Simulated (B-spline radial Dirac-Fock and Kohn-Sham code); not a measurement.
## Subshell cross sections of Ds⁵⁺, photon energy 3160 eV

System: darmstadtium as Ds⁵⁺ in the configuration [Rn] 5f14 6d5 (predicted ground configuration).

Input file task.json (cfg lists n, l and occupation; rrms is the nuclear radius in fm):

```json
{"items": [{
  "Z": 110,
  "q": 5,
  "cfg": [[1, 0, 2], [2, 0, 2], [2, 1, 6], [3, 0, 2], [3, 1, 6], [3, 2, 10], [4, 0, 2], [4, 1, 6], [4, 2, 10], [4, 3, 14], [5, 0, 2], [5, 1, 6], [5, 2, 10], [5, 3, 14], [6, 0, 2], [6, 1, 6], [6, 2, 5]],
  "A": 282,
  "rrms": 6.0522,
  "do": ["binding", "quiet", "photo", "scan"],
  "hv": [40.7, 63.6, 81.0, 185.0, 302.0, 647.0, 1020.0, 2120.0, 2700.0, 2980.0, 3010.0, 3060.0, 3160.0, 8220.0, 10300.0, 22200.0, 22600.0, 33600.0, 34800.0, 37300.0, 50700.0, 71100.0, 109000.0, 130000.0]
}]}
```

Command: `python xray_run.py task.json out`

Method: the independent-particle Dirac-Slater model, thresholds from Dirac-Fock. Computed with a radial B-spline solver. The asymmetry parameter β is from the dipole term alone. Kinetic energies are from the vacuum level. Open shells are spread statistically over j, without multiplet splitting.

| subshell | electrons | binding (eV) | kinetic (eV) | σ (kb) | β |
| --- | --- | --- | --- | --- | --- |
| 4s | 2 | 2900.8 | 259.2 | 10.5 | 0.61 |
| 4p1/2 | 2 | 2657.9 | 502.1 | 7.30 | 0.26 |
| 4p3/2 | 4 | 1991.7 | 1168.3 | 51.7 | 0.84 |
| 4d3/2 | 4 | 1616.9 | 1543.1 | 73.2 | 0.76 |
| 4d5/2 | 6 | 1507.0 | 1653.0 | 107 | 1.17 |
| 4f5/2 | 6 | 1013.6 | 2146.4 | 95.9 | 1.03 |
| 4f7/2 | 8 | 982.4 | 2177.6 | 119 | 1.04 |
| 5s | 2 | 796.1 | 2363.9 | 4.11 | 0.99 |
| 5p1/2 | 2 | 688.1 | 2471.9 | 3.46 | 1.27 |
| 5p3/2 | 4 | 503.4 | 2656.6 | 15.8 | 1.23 |
| 5d3/2 | 4 | 344.8 | 2815.2 | 17.9 | 1.11 |
| 5d5/2 | 6 | 317.9 | 2842.1 | 25.1 | 1.40 |
| 5f5/2 | 6 | 129.5 | 3030.5 | 14.8 | 1.15 |
| 5f7/2 | 8 | 124.3 | 3035.7 | 18.2 | 1.14 |
| 6s | 2 | 193.6 | 2966.4 | 1.09 | 1.08 |
| 6p1/2 | 2 | 153.7 | 3006.3 | 0.865 | 1.39 |
| 6p3/2 | 4 | 114.4 | 3045.6 | 3.20 | 1.29 |
| 6d3/2 | 2 | 68.27 | 3091.7 | 1.27 | 1.17 |
| 6d5/2 | 3 | 65.11 | 3094.9 | 1.73 | 1.44 |

Branching ratios of the spin-orbit partners (statistical value in brackets): 4p 7.08 (2.00), 4d 1.45 (1.50), 4f 1.24 (1.33), 5p 4.56 (2.00), 5d 1.41 (1.50), 5f 1.22 (1.33), 6p 3.70 (2.00), 6d 1.37 (1.50).

Run: 9.7 s of CPU time on 1 thread of Neoverse-V1 (shared host), peak memory 0.48 GiB.
